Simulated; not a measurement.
`CC1BB1` + `[SiH3]C[AsH2]` → `C[AsH]C[SiH3]` + `B1BC1`  (substitution at a C–C bond)

Gas-phase electronic energies from the program, PBE0-D4/def2-TZVP geometries. CCSD(T)/CBS adds triple-zeta CCSD(T) − MP2 to the extrapolated MP2 energy (def2 sets, frozen cores). DFT in def2-TZVPP. For As outer-core shells are correlated without core-valence functions, which leaves a few kJ/mol of doubt a bond. Scalar relativity is left out up to krypton. One conformer a species, not always the lowest. Close contacts that the SMILES don't draw, and that count in the energies: H···B 1.47 Å in `CC1BB1`; H···B 1.43 Å in `B1BC1`.

```json
{"level": "CAM-B3LYP-D4", "ΔE (eV)": "-0.47"}
{"level": "MP2/def2-QZVPP", "ΔE (eV)": "-0.49"}
```

(1) What does CCSD(T)/CBS give? (Estimate.)

Largest T1 diagnostic among the species: 0.013.

## Answers

(1) The program gave: -0.46 eV. The listed levels differ from it by -0.01, -0.03 eV.

At CCSD(T), def2-SVP lies +0.20 eV from the extrapolated value and def2-TZVPP +0.00 eV. Leaving LDA and LC-ωPBE aside and taking each functional with its dispersion term where it has one, the values, not all of them listed here, spread over 0.16 eV, from BLYP-D4 to PBE0-D4. LDA lies +0.15 eV from PBE without D4.

CCSD(T)/CBS has its own doubt, a few kJ/mol and more with outer-core shells, so smaller differences from it don't rank the levels.

Wall-clock times of runs on species here (7 to 13 atoms): BLYP-D4/def2-TZVPP single point (4 runs), 0.85 to 3.6 s each; CAM-B3LYP-D4/def2-TZVPP single point (4 runs), 1.1 to 6 s each; MP2/def2-QZVPP single point (4 runs), 4.7 to 45 s each; PBE0-D4/def2-TZVP vibrational analysis (4 runs), 25 s to 3.7 min each. They ran on 2 to 4 threads of various AMD EPYC and Arm Neoverse processors. The hosts were shared, and the program was a development build.
